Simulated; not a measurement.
Consider the redistribution: `N[SiH2]CBO` + `BN=CO` → `OBC[SiH3]` + `NB/N=C/O`.

Computed with an electronic-structure code on PBE0-D4/def2-TZVP structures; ΔE is electronic, products minus reactants. CCSD(T)/CBS adds triple-zeta CCSD(T) − MP2 to the extrapolated MP2 energy (def2 sets, frozen cores). Functionals use def2-TZVPP. B3LYP here is the variant with VWN-RPA as its local correlation; programs differ in this. HSE06 is defined as in plane-wave codes. Each species was taken in one conformer, which may not be the lowest.

```json
{"level": "PBE-D4", "ΔE (kcal/mol)": "-13.8", "difference from CCSD(T)/CBS": "0.7"}
{"level": "B97M-V", "ΔE (kcal/mol)": "-14.9", "difference from CCSD(T)/CBS": "-0.4"}
{"level": "B3LYP-D4", "ΔE (kcal/mol)": "-13.6", "difference from CCSD(T)/CBS": "0.9"}
{"level": "HSE06-D4", "ΔE (kcal/mol)": "-14.6", "difference from CCSD(T)/CBS": "-0.1"}
{"level": "BHLYP-D4", "ΔE (kcal/mol)": "-14.6", "difference from CCSD(T)/CBS": "-0.1"}
{"level": "B2PLYP", "ΔE (kcal/mol)": "-14.6", "difference from CCSD(T)/CBS": "-0.1"}
{"level": "r2SCAN0", "ΔE (kcal/mol)": "-14.9", "difference from CCSD(T)/CBS": "-0.4"}
{"level": "LC-ωPBE", "ΔE (kcal/mol)": "-14.4", "difference from CCSD(T)/CBS": "0.1"}
{"level": "RPA@PBE/def2-TZVPP", "ΔE (kcal/mol)": "-15.8", "difference from CCSD(T)/CBS": "-1.3"}
{"level": "CCSD(T)/def2-SVP", "ΔE (kcal/mol)": "-19.7", "difference from CCSD(T)/CBS": "-5.2"}
{"level": "HF/def2-TZVPP", "ΔE (kcal/mol)": "-17.0", "difference from CCSD(T)/CBS": "-2.5"}
{"level": "MP2/def2-TZVPP", "ΔE (kcal/mol)": "-14.9", "difference from CCSD(T)/CBS": "-0.4"}
{"level": "HF/def2-QZVPP", "ΔE (kcal/mol)": "-16.8", "difference from CCSD(T)/CBS": "-2.3"}
{"level": "SCS-MP2/def2-QZVPP", "ΔE (kcal/mol)": "-14.3", "difference from CCSD(T)/CBS": "0.2"}
{"level": "HF/CBS(def2)", "ΔE (kcal/mol)": "-16.8", "difference from CCSD(T)/CBS": "-2.3"}
{"level": "CCSD/CBS(def2)", "ΔE (kcal/mol)": "-14.5", "difference from CCSD(T)/CBS": "0.0"}
{"level": "CCSD(T)/CBS", "ΔE (kcal/mol)": "-14.5", "difference from CCSD(T)/CBS": "0"}
```

Largest T1 diagnostic among the species: 0.015.

From BLYP to BHLYP (50 % exact exchange), in def2-TZVPP and without D4, ΔE moves by −1.7 kcal/mol. In def2-TZVPP, CCSD(T) changes the Hartree–Fock value by +1.6 kcal/mol (the triples alone add −0.0 kcal/mol) and MP2 changes it by +2.1 kcal/mol. At CCSD(T), def2-SVP lies −5.2 kcal/mol from the extrapolated value and def2-TZVPP −0.8 kcal/mol.

CCSD(T)/CBS has its own doubt, a few kJ/mol and more with outer-core shells, so smaller differences from it don't rank the levels.

Wall-clock times of runs on species here (8 to 13 atoms): PBE-D4/def2-TZVPP single point (4 runs), 3.1 to 3.7 s each; PBE0-D4/def2-TZVPP single point (4 runs), 3.5 to 3.9 s each; CCSD(T)/def2-SVP single point (4 runs), 3.4 to 7.5 s each; B97M-V/def2-TZVPP single point (4 runs), 9.5 to 12 s each; PBE0-D4/def2-TZVP relaxation (4 runs), 36 s to 2.3 min each; CCSD(T)/def2-TZVPP single point (4 runs), 69 s to 4 min each. They ran on 2 to 4 threads of various Arm Neoverse and Intel Xeon processors. The hosts were shared, so the times are rough. The program was a development build.
